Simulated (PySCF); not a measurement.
Members of one series of related molecules.

All values: PBE0/pcSseg-1 (PySCF) at GFN2-xTB geometries, gas phase, one conformer each.

Problem. Rank by HOMO energy, lowest first.
A. `CCS[C@@H]1C[Si@H]1C(=O)O`
B. `CCS[C@@H]1C[Si@H]1CC`
C. `C=C[Si@@H]1C[C@H]1SCC`
D. `CCS[C@@H]1C[Si@@H]1C(C)=O`

Solution. D (-6.47 eV), A (-6.26 eV), B (-6.06 eV), C (-5.83 eV).

Problem. Rank by the lowest IAO charge on any atom, lowest value first.
A. `C1[C@@H](SCC)[Si@@H]1C`
B. `CCS[C@@H]1C[Si@H]1C(=O)O`
C. `CCS[C@@H]1C[Si@@H]1C(C)=O`

Solution. A (-0.713 e), C (-0.521 e), B (-0.500 e).

Problem. Rank by LUMO energy, lowest first.
A. `CCS[C@@H]1C[Si@H]1C`
B. `CCS[C@@H]1C[Si@H]1C1CC1`
C. `CCS[C@@H]1C[Si@@H]1C(C)=O`
D. `CCS[C@@H]1C[Si@H]1C(=O)O`
E. `C([Si@@H]1C[C@H]1SCC)#CC`
F. `C=C[Si@@H]1C[C@H]1SCC`

Solution. C (-1.42 eV), D (-1.12 eV), F (-0.93 eV), E (-0.26 eV), B (0.26 eV), A (0.51 eV).

All values together:

```csv
SMILES,formula,μ (D),HOMO (eV),LUMO (eV),lowest IAO charge (e),highest IAO charge (e),lowest Hirshfeld charge (e),highest Hirshfeld charge (e)
CCS[C@@H]1C[Si@@H]1C(C)=O,C6H12OSSi,3.56,-6.47,-1.42,-0.521 (C),+0.722 (Si),-0.222 (O),+0.318 (Si)
CC#C[Si@@H]1C[C@H]1SCC,C7H12SSi,2.69,-6.07,-0.26,-0.528 (C),+0.819 (Si),-0.185 (C),+0.340 (Si)
CCS[C@@H]1C[Si@H]1CC,C6H14SSi,2.08,-6.06,0.47,-0.534 (C),+0.806 (Si),-0.179 (C),+0.338 (Si)
CCS[C@@H]1C[Si@H]1C(=O)O,C5H10O2SSi,1.37,-6.26,-1.12,-0.500 (C),+0.712 (Si),-0.267 (O),+0.315 (Si)
CCS[C@@H]1C[Si@@H]1SC,C5H12S2Si,2.24,-6.03,-0.29,-0.520 (C),+0.671 (Si),-0.171 (C),+0.289 (Si)
C=C[Si@@H]1C[C@H]1SCC,C6H12SSi,2.22,-5.83,-0.93,-0.516 (C),+0.770 (Si),-0.171 (C),+0.318 (Si)
CCS[C@@H]1C[Si@H]1C,C5H12SSi,2.03,-6.03,0.51,-0.713 (C),+0.810 (Si),-0.202 (C),+0.343 (Si)
CCS[C@@H]1C[Si@H]1C1CC1,C7H14SSi,2.19,-6.06,0.26,-0.535 (C),+0.811 (Si),-0.179 (C),+0.337 (Si)
```

Conformers: `[CH3:1][CH2:2][S:3][C@@H:4]1[CH2:5][Si@@H:6]1[C:7]([CH3:8])=[O:9]` with C1–C2–S3–C4 -78°, C2–S3–C4–C5 -71°, C5–Si6–C7–C8 -26°; `[CH3:1][C:2]#[C:3][Si@@H:4]1[CH2:5][C@H:6]1[S:7][CH2:8][CH3:9]` with C5–C6–S7–C8 -88°, C6–S7–C8–C9 69°; `[CH3:1][CH2:2][S:3][C@@H:4]1[CH2:5][Si@H:6]1[CH2:7][CH3:8]` with C1–C2–S3–C4 -70°, C2–S3–C4–C5 -69°, C5–Si6–C7–C8 -97°; `[CH3:1][CH2:2][S:3][C@@H:4]1[CH2:5][Si@H:6]1[C:7](=[O:8])[OH:9]` with C1–C2–S3–C4 69°, C2–S3–C4–C5 145°, C5–Si6–C7–O8 -151°, Si6–C7–O9–H -179°; `[CH3:1][CH2:2][S:3][C@@H:4]1[CH2:5][Si@@H:6]1[S:7][CH3:8]` with C1–C2–S3–C4 64°, C2–S3–C4–C5 135°, C5–Si6–S7–C8 76°; `[CH2:1]=[CH:2][Si@@H:3]1[CH2:4][C@H:5]1[S:6][CH2:7][CH3:8]` with C1–C2–Si3–C4 27°, C4–C5–S6–C7 149°, C5–S6–C7–C8 -177°; `[CH3:1][CH2:2][S:3][C@@H:4]1[CH2:5][Si@H:6]1[CH3:7]` with C1–C2–S3–C4 75°, C2–S3–C4–C5 -86°; `[CH3:1][CH2:2][S:3][C@@H:4]1[CH2:5][Si@H:6]1[CH:7]1[CH2:8][CH2:9]1` with C1–C2–S3–C4 -75°, C2–S3–C4–C5 -68°, C5–Si6–C7–C8 -127°.

Timing: 8 timed runs behind this (PBE0/pcSseg-1 NMR shielding; inputs of 19 to 23 atoms) took 38 to 58 s of wall time each (median 51 s), on one thread of Arm Neoverse V1. The hosts were shared with other jobs.
